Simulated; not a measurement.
All-electron atom: the calcium ion Ca3.5+ in [Ne] 3s2 3p(up 2.5, down 2) (fractional occupations, a model configuration). All-electron calculation, non-relativistic Kohn-Sham, SCAN, spin-polarised, spherical densities, point nucleus; meta-GGA in the generalised Kohn-Sham scheme. Program: a radial shooting solver on a logarithmic mesh with Libxc functionals.

X-ray form factor f0, the Fourier transform of the density (f0(0) = 16.5):

sin(theta)/lambda (1/angstrom),f0 (electrons)
0.05,16.294
0.1,15.708
0.15,14.823
0.2,13.754
0.25,12.617
0.3,11.511
0.4,9.634
0.5,8.307
0.6,7.411
0.8,6.203
1,5.167
1.25,3.965
1.5,3.004
2,1.891

Time and hardware: the run behind this took 0.17 s of wall time on one thread (processor not recorded).
